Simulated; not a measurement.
No XXXIII, configuration [Xe] 4f14 5d2.

Method: scalar-relativistic Kohn-Sham, SCAN, spin-polarised, spherical densities, finite nucleus; open shells are filled with parallel spins first (spin-orbit coupling, left out, can overturn this in heavy ions); meta-GGA in the generalised Kohn-Sham scheme; Fermi nuclear charge, rms radius 5.9 fm (estimated from 0.836 A^(1/3) + 0.57 fm); computed with a radial shooting solver on a logarithmic mesh with Libxc functionals.

Energy parts (hartree):
| part | energy |
|---|---|
| total | -36099.3807 |
| kinetic | 44719.8732 |
| electron-nucleus | -90878.7806 |
| Hartree | 10591.8593 |
| exchange-correlation | -532.3326 |

Orbitals (lengths in bohr, moments of r in powers of bohr):
orbital  occ.  eigenvalue (hartree)      <r^2>
1s up       1             -5551.723  0.0001927
1s down     1             -5551.721  0.0001927
2s up       1             -1112.196   0.002835
2s down     1             -1112.174   0.002835
2p up       3             -892.5077   0.002705
2p down     3             -892.4848   0.002705
3s up       1             -316.4944    0.01818
3s down     1             -316.4843    0.01818
3p up       3             -256.6755    0.02045
3p down     3             -256.6625    0.02045
3d up       5             -212.8954    0.01722
3d down     5             -212.8731    0.01722
4s up       1             -110.4395    0.08137
4s down     1             -110.4033    0.08136
4p up       3             -90.77281    0.09744
4p down     3             -90.73949    0.09737
4d up       5             -73.90202     0.1043
4d down     5             -73.85993     0.1041
4f up       7             -57.26993    0.09551
4f down     7             -57.22655    0.09532
5s up       1             -49.79008     0.3007
5s down     1             -49.60481     0.3001
5p up       3             -42.77129     0.3641
5p down     3             -42.57374     0.3633
5d up       2             -36.08778     0.4234

The highest occupied level is 5d up at -982.00 eV. Spin moment in Bohr magnetons: 2. The density falls to 0.001 e/bohr^3 at r = 1.38 bohr. The spin density at the nucleus is -50.41 e/bohr^3 (1s -6.26, 2s -11.85, 3s 3.22, 4s 50.64, 5s -86.16). The electron density at the nucleus is 1.636e+07 e/bohr^3 (large components only).

Empty levels of this run are not shown, since the potential may be unsettled where no density lies.

Run time: the calculation behind this took 0.29 s of wall time on one thread (processor not recorded).
